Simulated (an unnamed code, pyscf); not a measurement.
[H₃C–AlH]• (SMILES [CH3][AlH]) → •H₂C–AlH₂ (SMILES [CH2][AlH2]), a hydrogen shift on the doublet surface: C–H broken, Al–H formed. PySCF, gas phase, ωB97X-D3(BJ)/def2-SVP geometries. Wave-function energies: unnamed code, frozen core, UHF references. In kJ/mol, from the reactant's lowest minimum found.

```json
[
 {"level": "PBE/def2-TZVP", "barrier": "197.49", "reaction energy": "+81.46"},
 {"level": "PBE0-D3(BJ)/def2-TZVP", "barrier": "215.24", "reaction energy": "+75.36"},
 {"level": "CCSD(T)/cc-pV(D+d)Z", "barrier": "220.41", "reaction energy": "+60.47"},
 {"level": "CCSDT(Q)/cc-pV(D+d)Z", "barrier": "?", "reaction energy": "?"},
 {"level": "CCSD(T)/cc-pV(T+d)Z", "barrier": "219.80", "reaction energy": "+64.00"},
 {"level": "CCSD(T)/cc-pV(Q+d)Z", "barrier": "?", "reaction energy": "+63.89"}
]
```

Problem. Complete the blanks.

Solution. 
- CCSDT(Q)/cc-pV(D+d)Z, barrier: 217.76
- CCSDT(Q)/cc-pV(D+d)Z, reaction energy: +60.53
- CCSD(T)/cc-pV(Q+d)Z, barrier: 218.07

In cc-pV(D+d)Z, going from CCSD(T) to CCSDT(Q) shifts the barrier by -2.65 and the reaction energy by +0.06 kJ/mol. With HF in the quadruple-zeta basis and the correlation energy extrapolated as X⁻³ from X = 3, 4, CCSD(T) gives 217.60 and +64.42; adding the double-zeta shift gives ΔE‡ = 214.94 and ΔE = +64.48 kJ/mol, without core correlation, relativity or geometry relaxation at these levels. This is the saddle that the search found; another between the same sides may lie lower. A UHF reference is spin-contaminated (<S²> up to 0.86).
